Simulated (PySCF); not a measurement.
# NMR problem set

Level of theory: geometry from GFN2-xTB, σ from GIAO-PBE0/pcSseg-1, in PySCF 2.14 (fast rotation and ring inversion assumed for equivalent nuclei, one computed conformer, no solvent, non-relativistic).

Chemical shifts δ = σref − σ; ¹H, ¹³C vs TMS, all at this level. Splittings of carbon signals by F and P are missing where no couplings were computed. Where no couplings were computed, multiplicities follow the n + 1 count of equivalent neighbours, and m marks all less simple cases (inequivalent or close neighbours, rings, F or P nearby). Acid and N–H amide carbonyl carbons lie up to 10 ppm further downfield in solution (hydrogen bonding). Shifts are as computed. Against solution values, carbons near 30 ppm lie about +3 ppm off and those near 130 ppm about +5 ppm. Of 1211 compounds with measured shifts, 218 miss one by over three times the rms of a fit or turn the order of signals round; such compounds aren't used in these exercises. OH and NH positions are gas-phase values without hydrogen bonding to other molecules.

(1) C₈H₈F₂. ¹H NMR (500 MHz, computed): δ 6.85 (m, 1H), 6.72 (m, 1H), 6.64 (m, 1H), 6.40 (d, 1H), 1.69 (m, 2H), 1.68 (m, 2H). ¹³C{¹H} NMR (computed): δ 149.1, 146.8, 146.6, 134.3, 118.8, 41.4, 16.6. Identify the compound.

(2) C₈H₁₂O₂. ¹H NMR (600 MHz, computed): δ 5.92 (br s, 1H), 5.86 (d, 1H), 3.17 (m, 1H), 2.56 (m, 1H), 2.08 (m, 1H), 1.98 (m, 1H), 1.86 (m, 1H), 1.86 (s, 3H), 1.58 (m, 1H), 1.39 (m, 1H). ¹³C{¹H} NMR (computed): δ 179.1 (C), 147.9 (C), 125.1 (CH), 42.1 (CH), 33.4 (CH2), 27.8 (CH3), 27.5 (CH2), 22.7 (CH2). What is it?

Results:

(1) `FC(F)C1=CC2(C=C1)CC2`. The formula gives 4 degrees of unsaturation (2 rings in the answer). 7 carbon signals for 8 carbons: some carbons are equivalent by symmetry or fast rotation. Carbon types of the structure: 2 × C, 4 × CH, 2 × CH2, which accounts for all hydrogens. δC 149.1, 146.8, 134.3: alkene CH; as expected for a trigonal carbon in a double bond. δC 146.6: fully substituted alkene carbon; an sp2 carbon of a C=C bond. δC 118.8: allylic sp3 CH bonded to 2 F; 2 electronegative neighbours deshield it. δH 6.72, 6.64, 6.40: hydrogen on an alkene CH; olefinic region.

This is the structure that produced the data.

(2) `CC1=C[C@@H](C(=O)O)CCC1`. The formula gives 3 degrees of unsaturation (1 ring in the answer). 8 carbon signals for 8 carbons: no two carbons are equivalent. Carbon types of the structure: 2 × C, 2 × CH, 3 × CH2, 1 × CH3, leaving 1 H on heteroatoms. δC 179.1: carboxylic acid carbon; lone-pair donation from the attached heteroatom keeps it upfield of a ketone carbonyl. δC 147.9: fully substituted alkene carbon; as expected for a trigonal carbon in a double bond. δC 125.1: alkene CH; as expected for a trigonal carbon in a double bond. δC 27.5, 22.7: sp3 CH2 in a ring; saturated and bonded to C and H only.

The shifts were computed for this structure.

Run times: of two timed runs behind this (PBE0/pcSseg-1 NMR shielding; inputs of 18 to 22 atoms), the shorter needed 76 s of wall time and the longer 2.9 min, on one thread of Arm Neoverse N1 (where recorded). Some hosts were shared, so the times are rough.
